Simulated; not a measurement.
The numbers below are computed, except where a source is named.
Problem. All-electron atom: the curium ion Cm74+ in [Ar] 3d4. Code: a radial shooting solver on a logarithmic mesh with Libxc functionals. Model: Dirac Kohn-Sham, PBE, spin-unpolarised, spherical densities, finite nucleus; open shells fill j = l - 1/2 first; Fermi nuclear charge, rms radius 5.8153 fm. Some entries of the table are withheld. Estimate them.

orbital,occ.,eigenvalue (eV),r(max) (bohr)
1s1/2,2,-134361.8,(1)
2s1/2,2,-30221.45,(2)
2p1/2,2,(3),0.03193
2p3/2,4,(4),0.04131
3s1/2,2,-11518.49,0.1255
3p1/2,2,-11208.07,(5)
3p3/2,4,-9972.759,(6)
3d3/2,4,-9540.152,0.1005
3d5/2,0,-9283.723,0.1050

Solution. 
(1) 1s1/2 r(max) (bohr): 0.007511
(2) 2s1/2 r(max) (bohr): 0.04535
(3) 2p1/2 eigenvalue (eV): -29463.64
(4) 2p3/2 eigenvalue (eV): -24673.76
(5) 3p1/2 r(max) (bohr): 0.1154
(6) 3p3/2 r(max) (bohr): 0.1325

Time and hardware: the run behind this took 0.06 s of wall time on one thread (processor not recorded).
